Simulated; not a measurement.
`C=C[CH2][AlH][Cl]` + dimethylamine → `C[N](C)[AlH][Cl]` + propene at 298.15 K and 1 bar (ligand exchange at the Al–C bond).

Program: an electronic-structure code. Geometries: PBE0-D4/def2-TZVP. ΔE: electronic, gas phase. CCSD(T)/CBS is the MP2 limit (def2-TZVPP, def2-QZVPP) plus CCSD(T) − MP2 in def2-TZVPP, frozen cores. Each species was taken in one conformer, which may not be the lowest.

```
            species  CCSD(T)/CBS energy (Eh)  H − E (kJ/mol)  S (J/(mol·K))
`C=C[CH2][AlH][Cl]`               -819.61045           226.5          342.3
              `CNC`               -135.00321           256.9          271.4
 `C[N](C)[AlH][Cl]`               -836.90351           261.1          354.4
             `C=CC`               -117.74610           222.5          264.5
```

H − E and S are ideal-gas, rigid-rotor, harmonic terms from PBE0-D4/def2-TZVP, for one conformer and one mirror image of each species. 1 Eh = 2625.50 kJ/mol, R = 8.31446 J/(mol·K).

Q: By hand: ΔE, ΔH, ΔS and ΔG.

A: ΔE = (-836.90351) + (-117.74610) − (-819.61045) − (-135.00321) = -0.03595 Eh = -94.4 kJ/mol. Δ(H − E) = 261.1 + 222.5 − 226.5 − 256.9 = 0.2, so ΔH = -94.2 kJ/mol. ΔS = 354.4 + 264.5 − 342.3 − 271.4 = 5.2 J/(mol·K). ΔG = -94.2 − 298.15 × (5.2)/1000 = -95.8 kJ/mol.

Q: By hand: the equilibrium constant, and the temperature at which ΔG would vanish if ΔH and ΔS stayed fixed.

A: log₁₀ K = −ΔG/(RT ln 10) = 16.8. ΔH and −TΔS have one sign here, so there is no such temperature.

The number of gas molecules stays the same, so ΔS is small and ΔH decides. A doubt of 5 kJ/mol in ΔE shifts log₁₀ K by 0.9 here. Other conformers and mirror images would add mixing entropy, several J/(mol·K) or more a flexible species. These are equilibria of isolated gas molecules and say nothing of rates. Largest T1 diagnostic: 0.011 (customary marks: 0.02 for closed shells, 0.045 for open ones).

ΔS is within the doubt of such terms, so its sign, and with it that verdict, could turn.

Wall times of runs on species here (9 to 12 atoms): PBE0-D4/def2-TZVPP single point (4 runs), 1.2 to 2.9 s each; MP2/def2-QZVPP single point (4 runs), 7.5 to 21 s each; PBE0-D4/def2-TZVP relaxation (4 runs), 12 to 35 s each; CCSD(T)/def2-TZVPP single point (4 runs), 11 s to 2.5 min each; PBE0-D4/def2-TZVP vibrational analysis (4 runs), 38 s to 2.5 min each. They ran on 2 to 4 threads of AMD EPYC 7B13 or Arm Neoverse V2 (where recorded). Some hosts were shared with other jobs. The program was a development build.
